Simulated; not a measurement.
Input (B3LYP/def2-TZVPD):

Input:
```yaml
crystal:
  periodic: [false, false, false]
  atoms:
    - {symbol: Si, position_ang: [2.08583787, -0.61292001, -0.40510382]}
    - {symbol: C, position_ang: [0.26634294, -0.06748335, -0.00733364]}
    - {symbol: C, position_ang: [-0.88753084, -0.93911024, 0.08643050]}
    - {symbol: C, position_ang: [-1.99258630, -0.16935636, 0.23575531]}
    - {symbol: O, position_ang: [-1.65641752, 1.15076338, 0.23921930]}
    - {symbol: C, position_ang: [-0.27381372, 1.17611562, 0.09417631]}
    - {symbol: H, position_ang: [2.71803400, 0.76899234, -0.16244717]}
    - {symbol: H, position_ang: [2.40840168, -1.15184125, 0.99918530]}
    - {symbol: H, position_ang: [-0.86748383, -2.01735489, 0.03453521]}
    - {symbol: H, position_ang: [-3.04245135, -0.38778960, 0.34414509]}
    - {symbol: H, position_ang: [0.15863694, 2.16177246, 0.08811000]}
basis:
  gaussian:
    orbitals: def2-TZVPD
hamiltonian:
  xc: {name: B3LYP}
total_charge: -1
output: {forces: true}
```

End of the output:

```
integrals: 0.23 GiB planned
1424 factors; their error is unknown
0.49 GiB of the device are held for the grids
1.68 GiB of device memory are held for the factors and their scratch space
mean field: 1.77 GiB planned
mean field evaluation 1: about -14151.2223 eV, gradient 4.5e1 eV
mean field evaluation 2: about -14141.5385 eV, gradient 7.7e1 eV
mean field evaluation 4: about -14156.4620 eV, gradient 5.2e0 eV
mean field evaluation 8: about -14156.5273 eV, gradient 2.2e-1 eV
mean field evaluation 16: about -14156.5209 eV, gradient 7.4e-4 eV
mean field -14156.52091522 eV, -520.2425479998 hartree, gradient 2.5e-5 eV, S^2 0.000000; 0 other end points of the search recorded, 0 dependent functions left out
the calculation of the forces begins
reference -14156.52123292 eV, -520.2425596752 hartree; 26, 26 occupied and 250, 250 virtual orbitals, 1424 factors
Total energy: -14156.52123292 eV, -520.2425596752 hartree
Atom 0 at     2.085838    -0.612920    -0.405104 Å, force     0.028107     0.030176     0.050247 eV/Å
Atom 1 at     0.266343    -0.067483    -0.007334 Å, force    -0.035923    -0.012158    -0.036425 eV/Å
Atom 2 at    -0.887531    -0.939110     0.086430 Å, force     0.010963     0.043095     0.003480 eV/Å
Atom 3 at    -1.992586    -0.169356     0.235755 Å, force     0.022973     0.017216     0.000602 eV/Å
Atom 4 at    -1.656418     1.150763     0.239219 Å, force     0.018329     0.005412     0.000398 eV/Å
Atom 5 at    -0.273814     1.176116     0.094176 Å, force    -0.052407    -0.057557     0.012312 eV/Å
Atom 6 at     2.718034     0.768992    -0.162447 Å, force     0.017475    -0.009763    -0.019056 eV/Å
Atom 7 at     2.408402    -1.151841     0.999185 Å, force     0.021125    -0.017911    -0.010420 eV/Å
Atom 8 at    -0.867484    -2.017355     0.034535 Å, force    -0.019085    -0.012328     0.000903 eV/Å
Atom 9 at    -3.042451    -0.387790     0.344145 Å, force    -0.007887    -0.005009    -0.000147 eV/Å
Atom 10 at     0.158637     2.161772     0.088110 Å, force    -0.003671     0.018828    -0.001893 eV/Å
Dipole moment:    -1.472021     0.353222     0.285508 e Å
```
